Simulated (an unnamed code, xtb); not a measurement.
# C2H5BeBr: 3 structures ranked

3 gas-phase structures of C2H5BeBr, found in a search over its isomers (lower ones may exist). Each was relaxed with GFN2-xTB:

A. `C[CH2][Be][Br]`, a singlet
B. a singlet given by its coordinates
C. `[BeH][CH2]CBr`, a singlet

B (Å):

```
atom    x (Å)    y (Å)    z (Å)
   C  -0.6039   0.1733   0.5690
   C  -1.2282   0.5126  -0.7617
  Be  -1.0657  -1.1465   1.5647
  Br   0.6613  -1.4187   0.3243
   H  -1.6726  -1.9656   2.3283
   H   0.0789   0.9683   0.8676
   H  -1.8279  -0.3093  -1.1506
   H  -1.8887   1.3670  -0.6079
   H  -0.4875   0.7878  -1.5164
```

Close contacts (Å): C1–C2 1.51, C1–Be3 1.72, C1–Br4 2.05, Be3–Br4 2.14, C1–H6 1.09, C2–H7 1.09, C2–H8 1.09, C2–H9 1.09, Be3–H5 1.27.

Question: Which do you expect lowest at r2SCAN-D4/def2-SVP, and how would the others follow?

Answer: Calculated order at r2SCAN-D4/def2-SVP: A (0.0), B (53.4), C (54.7) kcal/mol.

Energies above the lowest of each column, in kcal/mol; the last columns are at B3LYP-D3(BJ)/def2-SVP geometries:

```json
{"structure": "A", "GFN2-xTB": "0.0", "HF/STO-3G": "0.0", "r2SCAN-D4/def2-SVP": "0.0", "B3LYP-D3(BJ)/def2-SVP": "0.0", "CCSD(T)/def2-TZVP": "0.0"}
{"structure": "B", "GFN2-xTB": "13.5", "HF/STO-3G": "55.6", "r2SCAN-D4/def2-SVP": "53.4", "B3LYP-D3(BJ)/def2-SVP": "49.6", "CCSD(T)/def2-TZVP": "50.4"}
{"structure": "C", "GFN2-xTB": "32.5", "HF/STO-3G": "70.0", "r2SCAN-D4/def2-SVP": "54.7", "B3LYP-D3(BJ)/def2-SVP": "53.2", "CCSD(T)/def2-TZVP": "52.8"}
```

Every level run on A puts it lowest or level with the lowest. Flexible structures stand in one conformer each, not always the lowest.

Programs: unnamed code, xtb 6.7.1.

Wall times with 9 atoms in the input: unnamed code (15 runs), 0.14 to 74 s each. They ran on 2 threads of Arm Neoverse V2. The times give a sense of scale. The hosts were shared, so the times are rough. The unnamed code was a development build.
